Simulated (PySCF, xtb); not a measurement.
Al(H)2(OH)(OMe2) (C₂H₉AlO₂), SMILES COC.[OH][AlH2] (of its parts, which are bonded in the computed structure), neutral, multiplicity 1.

GFN2-xTB in xtb at its own geometry gives an orbital gap of 7.01 eV and a dipole moment of 5.18 D.

Geometry: PBE0-D3(BJ)/def2-SVP. The structure was generated by enumeration; whether it is a known compound was not checked.

Task: What does PBE/def2-TZVP (PySCF) give? (Estimate from the structure and the level; the computed values follow.)

Result: gap 5.53 eV (levels -5.82 and -0.30 eV), dipole 4.31 D.
